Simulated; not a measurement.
A set of 12 reactions (redistribution), with CCSD(T)/CBS values in kJ/mol:

| reaction | ΔE |
| --- | --- |
| `N[Si](O)(Cl)[SbH2]` + `C=[CH][GeH3]` → `[GeH3][SbH2]` + `C=C[Si](N)(O)Cl` | -38.2 |
| `S[SiH]1[NH][GeH2]1` + `[SiH3][O][InH][O][SiH3]` → `[NH]1[SiH2][GeH2]1` + `[SiH3][O][In]([SH])[O][SiH3]` | -9.4 |
| `B/C=N\BO` + `OCBF` → `OBCO` + `B/C=N\BF` | -15.4 |
| `C[O][GaH2]` + `C[O][GeH2][SeH]` → `C[O][GaH][SeH]` + `C[O][GeH3]` | -39.6 |
| `C[Se][AlH2]` + `O=C([SiH3])O[SiH3]` → `[AlH2][Se][SiH3]` + `CC(=O)O[SiH3]` | -123.2 |
| `[OH][GaH][CH2][SiH3]` + `[OH][Al]([F])[SH]` → `[OH][GaH][SH]` + `[OH][Al]([F])[CH2][SiH3]` | 1.5 |
| `CCBBO` + `BCB(O)F` → `OBB(O)F` + `BCBCC` | -9.3 |
| `[Cl][SnH2][GeH3]` + `[F][Al]([SH])[Cl]` → `[SH][SnH2][Cl]` + `[F][Al]([Cl])[GeH3]` | 62.8 |
| `CCBBO` + `CB[CH2][AlH2]` → `CC[BH][AlH2]` + `CBCBO` | 16.2 |
| `OC(S)(S)[SeH]` + `[SiH3]C1O[SiH2]1` → `[SeH]C1O[SiH2]1` + `OC([SiH3])(S)S` | 5.8 |
| `P[SeH]` + `BB(C)Cl` → `C[Se]P` + `BBCl` | 54.1 |
| `P[SeH]` + `C[Se][Zr]([F])([F])[Cl]` → `[F][Zr]([F])([Cl])[SeH]` + `C[Se]P` | -4.7 |

Program: an electronic-structure code. Geometries: PBE0-D4/def2-TZVP. ΔE: electronic, gas phase. CBS: MP2 limit from def2 TZ/QZ plus the TZ coupled-cluster correction, frozen cores. This one scheme is used for every species. Double bonds are as drawn, so ΔE can hold a change between cis and trans. DFT in def2-TZVPP. B3LYP here is the variant with VWN-RPA as its local correlation; programs differ in this. Elements past krypton have def2 core potentials. For Ga, Ge, In, Sb, Se, Sn, Zr outer-core shells are correlated without core-valence functions, which leaves a few kJ/mol of doubt a bond. Scalar relativity is left out up to krypton. Each species was taken in one conformer, which may not be the lowest. Close contacts that the SMILES don't draw, and that count in the energies: N···B 1.92 Å in `B/C=N\BO`; N···B 1.97 Å in `B/C=N\BF`; H···Zr 2.72 Å in `C[Se][Zr]([F])([F])[Cl]`.

Give the mean, mean absolute and largest difference (level minus CCSD(T)/CBS, kJ/mol) for: PBE-D4, PBE0-D4, B3LYP-D4, ωB97X-V, ωB97M-V, B2PLYP, PBE0, HF/def2-TZVPP, CCSD/def2-TZVPP, CCSD(T)/def2-TZVPP, HF/def2-QZVPP, MP2/def2-QZVPP, SCS-MP2/def2-QZVPP, CCSD/CBS(def2). (An estimate is asked.)

The calculation gave: 
```csv
level,mean,mean absolute,largest
PBE-D4,1.3,4.3,10.2
PBE0-D4,-0.1,3.5,7.4
B3LYP-D4,0.5,3.4,7.8
ωB97X-V,-0.5,2.4,-5.7
ωB97M-V,0.3,3.0,-6.6
B2PLYP,-0.6,2.2,-6.7
PBE0,-0.8,3.6,-7.5
HF/def2-TZVPP,-5.3,6.2,-12.9
CCSD/def2-TZVPP,-1.0,1.4,-4.3
CCSD(T)/def2-TZVPP,-0.4,1.4,3.9
HF/def2-QZVPP,-5.4,6.1,-13.3
MP2/def2-QZVPP,0.6,1.7,4.5
SCS-MP2/def2-QZVPP,-0.1,1.3,-4.4
CCSD/CBS(def2),-0.6,1.1,-3.2
```

The largest T1 diagnostic in the set is 0.016, for `O=C([SiH3])O[SiH3]` (customary mark 0.02).

CCSD(T)/CBS is a level of theory with its own doubt, and the functionals carry their triple-zeta basis error, so these figures describe this set and don't rank the functionals.

Wall-clock times of runs on species here (5 to 15 atoms): PBE-D4/def2-TZVPP single point (45 runs), 1.4 to 14 s each on 2 to 4 threads, plus one NVIDIA H100 GPU for 3 of the runs; wB97X-V/def2-TZVPP single point (45 runs), 3.4 to 25 s each on 2 to 4 threads, plus one NVIDIA H100 GPU for 3 of the runs; MP2/def2-QZVPP single point (43 runs), 4.1 to 85 s each on 2 to 4 threads, plus one NVIDIA H100 GPU for 5 of the runs; PBE0-D4/def2-TZVP vibrational analysis (34 runs), 34 s to 8.5 min each on 2 to 4 threads, plus one NVIDIA H100 GPU for 3 of the runs. They ran on various AMD EPYC, Arm Neoverse and Intel Xeon processors (where recorded). Some hosts and some GPUs were shared with other jobs. The program was a development build.
